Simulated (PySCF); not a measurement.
Job file and geometry (Å, from GFN2-xTB) of an NMR shielding run on SMILES CC([P@@H](CCC)=[Se])C, C6H15PSe, PySCF 2.14.0, density-fitted response routines, GIAO PBE0/pcSseg-1 NMR shielding, non-relativistic, gas phase; density fitting, a coarse starting grid and PySCF grid level 2 are the driver's defaults:

```
$ OMP_NUM_THREADS=1 python probes_run.py task.json out

{"job": {"kind": "nmr", "xc": "PBE0", "basis": "pcSseg-1"}, "charge": 0, "multiplicity": 1}
C      3.350371    -0.578690    -0.086730
C      1.864840    -0.560408     0.253313
C      1.261963     0.816831    -0.001578
P     -0.434308     1.052671     0.661630
Se    -1.186829     2.969879     0.374558
C     -1.520537    -0.335420     0.076467
C     -1.737591    -0.190028    -1.422700
C     -2.825963    -0.239762     0.855439
H      3.506040    -0.328184    -1.133526
H      3.768263    -1.565457     0.096368
H      3.891713     0.141794     0.522039
H      1.729556    -0.825852     1.305369
H      1.347750    -1.309380    -0.349904
H      1.231433     1.053703    -1.069883
H      1.864195     1.596547     0.479190
H     -0.253450     0.689255     2.003866
H     -1.016918    -1.281630     0.303445
H     -2.123510     0.805770    -1.642438
H     -2.458678    -0.923574    -1.778421
H     -0.805845    -0.329331    -1.970043
H     -3.296117     0.725875     0.672290
H     -3.515957    -1.023135     0.548674
H     -2.645171    -0.334490     1.926477
```

Problem. Write the output of this run.

Solution. 
```
coarse grid: 81904 points
cycle   1  E = -2979.5240307756  dE = -2.627e-01  |g| = 7.739e-01  |ddm| = 4.261e+00
cycle   2  E = -2979.5087184961  dE =  1.531e-02  |g| = 5.999e-01  |ddm| = 1.503e+00
cycle   3  E = -2979.5890819391  dE = -8.036e-02  |g| = 2.166e-01  |ddm| = 1.086e+00
cycle   4  E = -2979.6005681277  dE = -1.149e-02  |g| = 5.348e-02  |ddm| = 3.442e-01
cycle   5  E = -2979.6011037543  dE = -5.356e-04  |g| = 1.624e-02  |ddm| = 9.338e-02
cycle   6  E = -2979.6011862565  dE = -8.250e-05  |g| = 2.280e-03  |ddm| = 3.136e-02
cycle   7  E = -2979.6011874806  dE = -1.224e-06  |g| = 9.765e-04  |ddm| = 3.738e-03
final grid: 172832 points
cycle   8  E = -2979.6012114152  dE = -1.661e-08  |g| = 1.149e-03  |ddm| = 3.235e-03
cycle   9  E = -2979.6012112433  dE =  1.719e-07  |g| = 1.419e-03  |ddm| = 2.272e-03
cycle  10  E = -2979.6012117360  dE = -4.927e-07  |g| = 8.325e-05  |ddm| = 1.277e-03
cycle  11  E = -2979.6012117376  dE = -1.624e-09  |g| = 9.170e-06  |ddm| = 8.753e-05
cycle  12  E = -2979.6012117376  dE = -1.592e-11  |g| = 3.641e-06  |ddm| = 1.431e-05
converged SCF energy = -2979.6012117376

GIAO shielding tensors (ppm)
atom      isotropic    diamagn.    paramagn.     s11        s22        s33       span
  0 C      168.805     244.212     -75.407    155.310    162.614    188.491     33.181
  1 C      164.542     250.004     -85.462    156.111    164.305    173.209     17.098
  2 C      144.977     258.427    -113.449    113.969    135.426    185.537     71.568
  3 P      286.951     966.965    -680.014    197.190    253.641    410.022    212.832
  4 Se    2361.534    3001.912    -640.378   2214.108   2347.584   2522.910    308.802
  5 C      157.793     254.609     -96.816    145.453    161.274    166.652     21.199
  6 C      173.983     249.086     -75.102    161.787    169.725    190.438     28.652
  7 C      167.443     246.258     -78.815    150.547    163.489    188.293     37.747
  8 H       30.676      28.458       2.218     26.180     29.095     36.754     10.575
  9 H       30.358      27.159       3.200     25.249     27.439     38.386     13.138
 10 H       30.731      28.022       2.709     26.206     29.003     36.983     10.777
 11 H       30.416      33.230      -2.814     24.655     31.744     34.849     10.194
 12 H       30.335      34.303      -3.968     23.972     32.516     34.517     10.545
 13 H       29.750      34.572      -4.822     26.635     31.026     31.588      4.954
 14 H       29.710      33.500      -3.790     23.849     31.901     33.380      9.531
 15 H       25.074      31.670      -6.596     21.165     22.111     31.945     10.780
 16 H       29.752      35.699      -5.947     25.057     29.109     35.091     10.033
 17 H       29.841      31.305      -1.464     24.101     31.652     33.771      9.670
 18 H       30.865      30.559       0.306     25.913     28.034     38.650     12.736
 19 H       31.029      32.706      -1.677     25.099     30.050     37.936     12.837
 20 H       29.736      29.686       0.050     23.944     31.617     33.648      9.704
 21 H       30.600      28.780       1.821     25.655     27.748     38.398     12.743
 22 H       30.865      29.627       1.238     25.803     28.088     38.704     12.902
```

Relativistic effects, spin–orbit coupling among them, are left out; they matter for Se and for the light atoms bonded to it.

Size and cost of the density-fitted run: 242 basis functions, 73 s wall time on 1 thread of an Arm Neoverse V1, shared host; peak memory 1.2 GiB.
